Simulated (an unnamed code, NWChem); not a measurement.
# CH3F3Si (SMILES C[Si](F)(F)F): methods side by side

CH3F3Si has 8 atoms, charge 0, and is taken as a singlet. As SMILES, `C[Si](F)(F)F`. The coordinates come from a PBE0-D4/def2-TZVP relaxation.

Each level gives the vertical ionisation energy (to the doublet cation) (eV). The values are calculated.

| level | kind | program | value (eV) | CPU time (all runs) |
| --- | --- | --- | --- | --- |
| PBE/6-31G* (spherical functions) | GGA | unnamed code | 12.18 | 20 s |
| revPBE/6-31G* (spherical functions) | GGA | unnamed code | 12.12 | 21 s |
| TPSS/6-31G* (spherical functions) | meta-GGA | NWChem | 12.23 | – |
| r2SCAN/6-31G* (spherical functions) | meta-GGA | unnamed code | 12.48 | 44 s |
| B3LYP/6-31G* (Cartesian functions) | global hybrid | unnamed code | 12.70 | 24 s |
| wB97M-V/6-31G* (spherical functions) | range-separated hybrid | unnamed code | 12.93 | 3.6 min |
| PBE-QIDH/6-31G* (spherical functions) | double hybrid | unnamed code | 13.12 | 29 s |
| BCCD(T)/6-31G* (spherical functions) | coupled cluster or CI | unnamed code | 12.84 | 2.3 min |

The values span 12.12 to 13.12 eV. CPU times are rough (shared hosts, several kinds of processor).

Hardware used for the timed runs behind this: one thread of AMD EPYC 9R45 (Zen 5) or Arm Neoverse V1. The machines were shared, and the unnamed code was a development build.
